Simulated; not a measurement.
The structure below was handed to an optimiser as a first guess. Si(OH)4 (intended: SMILES O[Si](O)(O)O), reference geometry (rough xTB geometry).

```xyz
9

O      0.7300     1.1896    -0.8331
Si     0.0032    -0.0026    -0.0034
O     -1.0587     0.7072     1.0013
O     -0.6490    -1.0050    -1.1043
O      0.9826    -0.9075     0.9239
H      0.9659     1.9881    -0.3694
H     -1.4016     0.2003     1.7312
H     -1.1196    -0.6278    -1.8416
H      1.5473    -1.5424     0.4954
```
Charge 0, spin multiplicity 1.

Question: Where does a relaxation with B3LYP (VWN5)/def2-TZVP, restricted as run take it?

Answer: After 7 energy evaluations the energy has fallen by 0.018 eV and the intended bonds are there. The end point (S4): minimum.

Final geometry:
Distances (Å): O1–Si2 1.636, O1–H6 0.961, Si2–O3 1.636, Si2–O4 1.636, Si2–O5 1.636, O3–H7 0.961, O4–H8 0.961, O5–H9 0.961; angles (°): Si2–O1–H6 117.4, O1–Si2–O3 106.4, O1–Si2–O4 106.4, O1–Si2–O5 115.7, O3–Si2–O4 115.7, O3–Si2–O5 106.5, O4–Si2–O5 106.5, Si2–O3–H7 117.4, Si2–O4–H8 117.4, Si2–O5–H9 117.4.

Bonds are judged by distance (1.2 times the sum of covalent radii, 1.32 for bridging hydrogen, 1.5 where pieces are held stiffly; atoms across a flat four-ring of two O, N, S or halogen bridges, and doubly bridged s-block atoms, are not joined).
